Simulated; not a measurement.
Computed with an electronic-structure code on PBE0-D4/def2-TZVP structures; ΔE is electronic, products minus reactants. CBS: MP2 limit from def2 TZ/QZ plus the TZ coupled-cluster correction, frozen cores. This one scheme is used for every species. Functionals use def2-TZVPP. B3LYP here is the variant with VWN-RPA as its local correlation; programs differ in this. For As outer-core shells are correlated without core-valence functions, which leaves a few kJ/mol of doubt a bond. Scalar relativity is left out up to krypton. Each species was taken in one conformer, which may not be the lowest.

`B[AsH]C[SiH3]` + SiH₄ → `[SiH3]C[AsH][SiH3]` + BH₃  (formal exchange of groups at the As–B bond)

`B[AsH]C[SiH3]`:

Cartesian coordinates in Å:
```
B 1.484 1.590 -0.209
As 0.077 0.899 -1.406
C -0.247 -0.942 -0.779
Si -0.840 -0.980 0.993
H 2.380 0.870 0.118
H 1.530 2.759 0.025
H -1.140 1.609 -0.848
H -0.952 -1.418 -1.462
H 0.709 -1.464 -0.877
H 0.203 -0.373 1.863
H -2.088 -0.183 1.120
H -1.116 -2.368 1.463
```

SiH₄:

```xyz
5

Si    0.000    0.000    0.000
H     1.310   -0.125   -0.688
H     0.176    0.760    1.263
H    -0.530   -1.353    0.306
H    -0.955    0.718   -0.881
```

`[SiH3]C[AsH][SiH3]`:

Z-matrix (Å, degrees):
```
Si
C 1 1.872
H 1 1.489 2 110.8
H 1 1.487 2 110.0 3 120.4
H 1 1.487 2 109.8 3 -120.1
As 2 1.989 1 111.3 3 -175.9
H 2 1.093 1 109.6 3 -58.5
H 2 1.092 1 110.2 3 60.2
Si 6 2.362 2 96.2 1 -157.2
H 6 1.525 2 96.0 1 -64.4
H 9 1.489 6 111.8 2 45.9
H 9 1.487 6 108.2 2 -73.5
H 9 1.487 6 110.0 2 167.7
```

BH₃:

Cartesian coordinates in Å:
```
B 0.000 0.000 0.000
H -0.935 -0.366 0.645
H 0.798 0.749 0.476
H 0.137 -0.383 -1.122
```

```
             level  ΔE (eV)
              PBE0     0.08
             B3LYP     0.07
SCS-MP2/def2-TZVPP     0.04
     MP2/CBS(def2)     0.04
```

(1) What does CCSD(T)/CBS give? (An estimate is asked.)

Largest T1 diagnostic among the species: 0.014.

Answers

(1) The calculation gave: +0.07 eV. The listed levels differ from it by 0.01, 0.00, -0.03, -0.03 eV.

In def2-TZVPP, CCSD(T) changes the Hartree–Fock value by +0.10 eV (the triples alone add +0.02 eV) and MP2 changes it by +0.08 eV. From PBE to PBE0 (25 % exact exchange), in def2-TZVPP and without D4, ΔE moves by −0.04 eV.

CCSD(T)/CBS has its own doubt, a few kJ/mol and more with outer-core shells, so smaller differences from it don't rank the levels.

Wall times of runs on species here (4 to 13 atoms): PBE0-D4/def2-TZVPP single point (4 runs), 0.45 to 6 s each on 2 to 4 threads; PBE0-D4/def2-TZVP vibrational analysis (2 runs), 3.5 to 9 s each on 2 threads; PBE0-D4/def2-TZVP relaxation (4 runs), 2 s to 2.7 min each on 2 to 4 threads; CCSD(T)/def2-TZVPP single point (4 runs), 0.85 s to 6.6 min each on 2 to 4 threads. They ran on Arm Neoverse V1 or Arm Neoverse V2 (where recorded). Some hosts were shared, and the program was a development build.
